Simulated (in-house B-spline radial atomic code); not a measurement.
The outermost shell (largest non-relativistic mean radius) with and without relativity; Dirac values are averaged over j. Computed with a B-spline radial code for spherical atoms: non-relativistic Hartree-Fock and Dirac-Hartree-Fock, averages of the configuration (point nuclei without relativity, finite nuclei with it).

For ions that NIST doesn't list, the configuration is carried over from the isoelectronic series.

```json
{"ion": "Mg3+", "configuration": "[He] 2s2 2p5", "outermost shell": "2s", "radius non-relativistic (bohr)": "0.66902", "radius Dirac (bohr)": "0.66741", "radius change (%)": "-0.24041", "level non-relativistic (eV)": "-149.658", "level Dirac (eV)": "-150.06", "spin-orbit splitting (eV)": "-"}
{"ion": "Si3+", "configuration": "[Ne] 3s1", "outermost shell": "3s", "radius non-relativistic (bohr)": "1.8702", "radius Dirac (bohr)": "1.8661", "radius change (%)": "-0.21648", "level non-relativistic (eV)": "-44.666", "level Dirac (eV)": "-44.759", "spin-orbit splitting (eV)": "-"}
{"ion": "Co3+", "configuration": "[Ar] 3d6", "outermost shell": "3d", "radius non-relativistic (bohr)": "0.92532", "radius Dirac (bohr)": "0.92892", "radius change (%)": "0.38837", "level non-relativistic (eV)": "-56.191", "level Dirac (eV)": "-55.837", "spin-orbit splitting (eV)": "0.22413"}
{"ion": "Ni3+", "configuration": "[Ar] 3d7", "outermost shell": "3d", "radius non-relativistic (bohr)": "0.88164", "radius Dirac (bohr)": "0.88508", "radius change (%)": "0.39017", "level non-relativistic (eV)": "-58.580", "level Dirac (eV)": "-58.196", "spin-orbit splitting (eV)": "0.28375"}
{"ion": "Cs3+", "configuration": "[Kr] 4d10 5s2 5p4", "outermost shell": "?", "radius non-relativistic (bohr)": "?", "radius Dirac (bohr)": "?", "radius change (%)": "?", "level non-relativistic (eV)": "?", "level Dirac (eV)": "?", "spin-orbit splitting (eV)": "?"}
{"ion": "Ba3+", "configuration": "[Kr] 4d10 5s2 5p5", "outermost shell": "5p", "radius non-relativistic (bohr)": "1.8654", "radius Dirac (bohr)": "1.8421", "radius change (%)": "-1.2483", "level non-relativistic (eV)": "-47.200", "level Dirac (eV)": "-47.589", "spin-orbit splitting (eV)": "2.4161"}
{"ion": "Pm3+", "configuration": "[Xe] 4f4", "outermost shell": "?", "radius non-relativistic (bohr)": "?", "radius Dirac (bohr)": "?", "radius change (%)": "?", "level non-relativistic (eV)": "?", "level Dirac (eV)": "?", "spin-orbit splitting (eV)": "?"}
{"ion": "Ir3+", "configuration": "[Xe] 4f14 5d6", "outermost shell": "?", "radius non-relativistic (bohr)": "?", "radius Dirac (bohr)": "?", "radius change (%)": "?", "level non-relativistic (eV)": "?", "level Dirac (eV)": "?", "spin-orbit splitting (eV)": "?"}
{"ion": "Pb3+", "configuration": "[Xe] 4f14 5d10 6s1", "outermost shell": "6s", "radius non-relativistic (bohr)": "2.3941", "radius Dirac (bohr)": "2.144", "radius change (%)": "-10.446", "level non-relativistic (eV)": "-36.003", "level Dirac (eV)": "-40.832", "spin-orbit splitting (eV)": "-"}
{"ion": "Sg3+", "configuration": "[Rn] 5f14 6d3", "outermost shell": "6d", "radius non-relativistic (bohr)": "1.9191", "radius Dirac (bohr)": "1.9807", "radius change (%)": "3.2093", "level non-relativistic (eV)": "-35.776", "level Dirac (eV)": "-33.711", "spin-orbit splitting (eV)": "1.4716"}
{"ion": "Og3+", "configuration": "[Rn] 5f14 6d10 7s2 7p3", "outermost shell": "7p", "radius non-relativistic (bohr)": "2.5089", "radius Dirac (bohr)": "2.3195", "radius change (%)": "-7.5493", "level non-relativistic (eV)": "-34.788", "level Dirac (eV)": "-37.769", "spin-orbit splitting (eV)": "13.337"}
```

(1) Fill in the row of Cs3+.

(2) Fill in the row of Pm3+.

(3) Fill in the row of Ir3+.

Results:

(1) outermost shell: 5p; radius non-relativistic (bohr): 1.9527; radius Dirac (bohr): 1.929; radius change (%): -1.2144; level non-relativistic (eV): -44.346; level Dirac (eV): -44.694; spin-orbit splitting (eV): 2.0451.

(2) outermost shell: 5p; radius non-relativistic (bohr): 1.6573; radius Dirac (bohr): 1.6241; radius change (%): -2.0064; level non-relativistic (eV): -54.166; level Dirac (eV): -55.166; spin-orbit splitting (eV): 3.8673.

(3) outermost shell: 5d; radius non-relativistic (bohr): 1.5136; radius Dirac (bohr): 1.5357; radius change (%): 1.4606; level non-relativistic (eV): -44.378; level Dirac (eV): -43.038; spin-orbit splitting (eV): 1.4092.

Time and hardware: 22 timed runs behind this took 0.03 to 2.2 s of wall time each (median 0.49 s), on one thread (processor not recorded).
